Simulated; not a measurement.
Charge is removed step by step from the 6p level of Mt, starting from [Rn] 5f14 6d7 7s2. All-electron calculation, scalar-relativistic Kohn-Sham, BLYP, spin-unpolarised, spherical densities, point nucleus. Program: a radial shooting solver on a logarithmic mesh with Libxc functionals.

| removed (e) | E - E(0) (eV) | eigenvalue (eV) | E minus straight line (eV) |
|---|---|---|---|
| 0 | 0.000 | -50.393 | 0.000 |
| 0.125 | 6.373 | -51.775 | -0.638 |
| 0.25 | 12.920 | -53.191 | -1.102 |
| 0.375 | 19.647 | -54.639 | -1.387 |
| 0.5 | 26.556 | -56.117 | -1.489 |
| 0.625 | 33.651 | -57.623 | -1.404 |
| 0.75 | 40.937 | -59.155 | -1.130 |
| 0.875 | 48.415 | -60.712 | -0.663 |
| 1 | 56.089 | -62.292 | 0.000 |

Removing the whole electron costs 56.089 eV by Delta-SCF, against 50.393 eV from minus the eigenvalue at the starting occupation. Slater's transition state (half an electron removed) gives 56.117 eV. Integrating minus the eigenvalue over the occupation (Janak's theorem) gives 56.192 eV. In this scalar-relativistic scheme the density is built from large components alone, so the theorem holds only approximately. The mean slope of the eigenvalue, de/dn, is 11.9 eV per electron.

Time and hardware: 9 timed runs behind this took 0.27 to 0.29 s of wall time each (median 0.27 s), on one thread (processor not recorded).
